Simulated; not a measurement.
Series: H-ended zinc-blende III-V and SiC nanodots of 44 atoms. All species are isolated molecules in the gas phase. Each species was relaxed from one start; no search for lower structures was made at this level. In the def2 sets, heavy atoms carry core potentials.

A: AlP (Al22P22H42 nanodot)
B: SiC (C22Si22H42 nanodot)
C: InP
D: InN
E: GaN (Ga22N22H42 nanodot)
F: BP (B22P22H42 nanodot)

Task: Rank these by LUMO (lowest first), as PBE-D3(BJ)/def2-SVP gives it.

Result: D (-3.03 eV), A (-2.89 eV), C (-2.82 eV), F (-2.27 eV), E (-1.93 eV), B (-1.50 eV)
